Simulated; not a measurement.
Reactions of `C[SiH2]O[SiH2]N`.

Gas-phase electronic energies from the program, PBE0-D4/def2-TZVP geometries. CCSD(T)/CBS adds triple-zeta CCSD(T) − MP2 to the extrapolated MP2 energy (def2 sets, frozen cores). This one scheme is used for every species. For Ge outer-core shells are correlated without core-valence functions, which leaves a few kJ/mol of doubt a bond. Scalar relativity is left out up to krypton. One conformer a species, not always the lowest.

Question: Order these by ΔE at CCSD(T)/CBS, lowest first. (Estimate.)
A. `C[SiH2]O[SiH2]N` + `[SH][GeH3]` → `N[SiH2][S][GeH3]` + `C[SiH2]O`
B. `C[SiH2]O[SiH2]N` + `N[SiH](O)S` → `N[SiH2]S[SiH](N)O` + `C[SiH2]O`
C. `C[SiH2]O[SiH2]N` + `[NH2][GeH2][OH]` → `N[SiH2][O][GeH2][NH2]` + `C[SiH2]O`
D. `C[SiH2]O[SiH2]N` + NH₃ → `N[SiH2]O[SiH2]N` + CH₄
E. `C[SiH2]O[SiH2]N` + H–F → `C[SiH2]O[SiH2]F` + NH₃
F. `C[SiH2]O[SiH2]N` + `C[NH][AlH][F]` → `C[SiH2]O[SiH2]F` + `C[NH][AlH][NH2]`
G. `C[SiH2]O[SiH2]N` + SiH₄ → `N[SiH2]O[SiH2][SiH3]` + CH₄
H. `C[SiH2]O[SiH2]N` → `CO[SiH2]N` + `[SiH2]`

Answer: E (-21.0 kcal/mol), D (-15.2 kcal/mol), C (-0.9 kcal/mol), G (+1.1 kcal/mol), F (+3.1 kcal/mol), B (+9.8 kcal/mol), A (+13.1 kcal/mol), H (+106.5 kcal/mol).

Largest T1 diagnostic: 0.014, for `[SiH2]`.

Wall-clock times of runs on species here: PBE0-D4/def2-TZVP vibrational analysis (13 runs), 0.9 s to 6.4 min each. They ran on 2 to 4 threads of various AMD EPYC and Arm Neoverse processors (where recorded). Some shared hosts; development build.
